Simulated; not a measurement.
`CC(=N)[SeH]` and `C[C](=N)[InH][Cl]` differ in one atom or group.

PBE0-D4/def2-TZVP geometries, multiplicity 1. Each molecule was computed in one conformer, which needn't be the lowest.

Elements past krypton have def2 core potentials. Scalar relativity is left out up to krypton. Spin–orbit coupling is left out; it splits and shifts lone-pair levels of the heavy atoms by tenths of an eV.

```json
{"property": "LUMO energy (B3LYP/def2-TZVPP) / eV", "`CC(=N)[SeH]`": "-0.63"}
{"property": "size of the dipole moment (PBE/def2-TZVPP) / D", "`CC(=N)[SeH]`": "1.58"}
{"property": "HOMO–LUMO gap (B3LYP/def2-TZVPP) / eV", "`CC(=N)[SeH]`": "6.19"}
{"property": "HOMO energy (ωB97M-V/def2-TZVPP) / eV", "`CC(=N)[SeH]`": "-9.19"}
{"property": "size of the dipole moment (ωB97M-V/def2-TZVPP) / D", "`CC(=N)[SeH]`": "1.70"}
{"property": "ideal-gas entropy at 298 K and 1 bar (rigid rotor, harmonic PBE0-D4/def2-TZVP) / J/(mol·K)", "`CC(=N)[SeH]`": "317"}
```

Problem. Give the same properties after the change, and the shifts. (An estimate is asked.)

Solution. The program gave:
```json
{"property": "LUMO energy (B3LYP/def2-TZVPP) / eV", "`C[C](=N)[InH][Cl]`": "-2.44", "shift": "-1.81"}
{"property": "size of the dipole moment (PBE/def2-TZVPP) / D", "`C[C](=N)[InH][Cl]`": "3.62", "shift": "2.04"}
{"property": "HOMO–LUMO gap (B3LYP/def2-TZVPP) / eV", "`C[C](=N)[InH][Cl]`": "4.33", "shift": "-1.86"}
{"property": "HOMO energy (ωB97M-V/def2-TZVPP) / eV", "`C[C](=N)[InH][Cl]`": "-9.09", "shift": "0.10"}
{"property": "size of the dipole moment (ωB97M-V/def2-TZVPP) / D", "`C[C](=N)[InH][Cl]`": "3.92", "shift": "2.22"}
{"property": "ideal-gas entropy at 298 K and 1 bar (rigid rotor, harmonic PBE0-D4/def2-TZVP) / J/(mol·K)", "`C[C](=N)[InH][Cl]`": "374", "shift": "57"}
```

With PBE0 the HOMO rises by 0.10 eV and the LUMO falls by 1.82 eV, so the gap narrows by about 1.92 eV. PBE moves the HOMO by 0.14 eV and ωB97M-V by 0.10 eV. The zero-point energy changes by -3.4 kJ/mol with +3 modes. Dipoles are sizes alone; their direction can turn. Modes under 60 cm⁻¹, often nearly free rotors, make the harmonic entropy too high.

B3LYP here is the variant with VWN-RPA as its local correlation; programs differ in this.

Positive LUMOs are unbound, so they and the gaps depend on the basis.

Wall-clock times of runs on species here (9 to 10 atoms): PBE0-D4/def2-TZVPP single point (2 runs), 2.2 to 2.5 s each; B97M-V/def2-TZVPP single point (2 runs), 5.5 to 7 s each; wB97M-V/def2-TZVPP single point (2 runs), 7.5 to 8 s each; PBE0-D4/def2-TZVP relaxation (2 runs), 16 to 44 s each; PBE0-D4/def2-TZVP vibrational analysis (2 runs), 84 s to 2.1 min each. They ran on 4 threads of Arm Neoverse V2 or Intel Xeon Platinum 8488C. The hosts were shared, and the program was a development build.
